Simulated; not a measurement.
One change: `[CH3][Sn]([NH2])([NH2])[NH2]` becomes `[NH2][Sn]([NH2])([NH2])[NH2]`.

PBE0-D4/def2-TZVP geometries, multiplicity 1. Each molecule was computed in one conformer, which needn't be the lowest.

Elements past krypton have def2 core potentials.

```json
{"property": "HOMO–LUMO gap (PBE0/def2-TZVPP) / eV", "`[CH3][Sn]([NH2])([NH2])[NH2]`": "6.69"}
{"property": "HOMO energy (B3LYP/def2-TZVPP) / eV", "`[CH3][Sn]([NH2])([NH2])[NH2]`": "-6.46"}
{"property": "LUMO energy (B3LYP/def2-TZVPP) / eV", "`[CH3][Sn]([NH2])([NH2])[NH2]`": "-0.36"}
{"property": "HOMO–LUMO gap (ωB97M-V/def2-TZVPP) / eV", "`[CH3][Sn]([NH2])([NH2])[NH2]`": "10.59"}
{"property": "HOMO–LUMO gap (PBE/def2-TZVPP) / eV", "`[CH3][Sn]([NH2])([NH2])[NH2]`": "4.41"}
{"property": "HOMO energy (PBE0/def2-TZVPP) / eV", "`[CH3][Sn]([NH2])([NH2])[NH2]`": "-6.70"}
```

Task: Give the same properties after the change, and the shifts. (Best estimate.)

Result: Computed: 
```csv
property,`[NH2][Sn]([NH2])([NH2])[NH2]`,shift
HOMO–LUMO gap (PBE0/def2-TZVPP) / eV,6.63,-0.06
HOMO energy (B3LYP/def2-TZVPP) / eV,-6.66,-0.20
LUMO energy (B3LYP/def2-TZVPP) / eV,-0.63,-0.27
HOMO–LUMO gap (ωB97M-V/def2-TZVPP) / eV,10.60,0.01
HOMO–LUMO gap (PBE/def2-TZVPP) / eV,4.31,-0.10
HOMO energy (PBE0/def2-TZVPP) / eV,-6.90,-0.20
```

With PBE0 the HOMO falls by 0.20 eV and the LUMO falls by 0.27 eV, so the gap narrows by about 0.07 eV. PBE moves the HOMO by -0.19 eV and ωB97M-V by -0.21 eV. The zero-point energy changes by -26.8 kJ/mol with -3 modes.

Positive LUMOs are unbound, so they and the gaps depend on the basis.

B3LYP here is the variant with VWN-RPA as its local correlation; programs differ in this.

Wall-clock times of runs on species here (13 to 14 atoms): PBE0-D4/def2-TZVPP single point (2 runs), 3.3 to 6 s each on 2 to 4 threads, plus one NVIDIA H100 GPU for one of the runs; PBE0-D4/def2-TZVP vibrational analysis (2 runs), 3.4 to 5.1 min each on 2 to 4 threads, plus one NVIDIA H100 GPU for one of the runs. They ran on AMD EPYC 7R13 or Intel Xeon Platinum 8488C. The hosts and some GPUs were shared, and the program was a development build.
